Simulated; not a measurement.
An input meant for SnH3(NHMe) (CH7NSn) (charge 0, singlet; scaled by 1.12).

```yaml
crystal:
  periodic: [false, false, false]
  atoms:
    - {symbol: Sn, position_ang: [0.672887, 1.238066, 1.046090]}
    - {symbol: H, position_ang: [0.757576, 1.158577, 2.965996]}
    - {symbol: H, position_ang: [2.420323, 1.322982, 0.245256]}
    - {symbol: H, position_ang: [-0.372226, 2.771335, 0.479927]}
    - {symbol: N, position_ang: [-0.223777, -0.776894, 0.379733]}
    - {symbol: C, position_ang: [-0.496058, -1.077164, -1.196872]}
    - {symbol: H, position_ang: [-1.108094, -1.094981, 1.026547]}
    - {symbol: H, position_ang: [-1.424070, -0.430175, -1.717016]}
    - {symbol: H, position_ang: [0.521328, -0.835268, -1.856195]}
    - {symbol: H, position_ang: [-0.747877, -2.276488, -1.373444]}
basis:
  gaussian: {orbitals: def2-SVP}
magnetization: {spin_polarized: true, initial_magnetization: 3}
hamiltonian: {xc: {name: B97M-V}}
scf: {omitted_lower_state_checks: [starts]}
output: {forces: true}
```

```sh
$ dft run in.yaml --threads 4 --pin off --events-out ev --progress --plain --max-ram 3916MiB
```

It prints (some lines left out):

```
Error: a molecule whose nuclei and cores have a total charge of 42 cannot have a net charge of 0 together with 3 unpaired electrons
```

(1) What is wrong with this run?

Results:

(1) The number of unpaired electrons doesn't fit the electron count. The input was rejected before any iteration.

Cost: the calculation behind this (10 atoms in its input) lasted 0.05 s of wall time on 4 threads of Arm Neoverse N1. The host was shared with other jobs. The program was a development build.
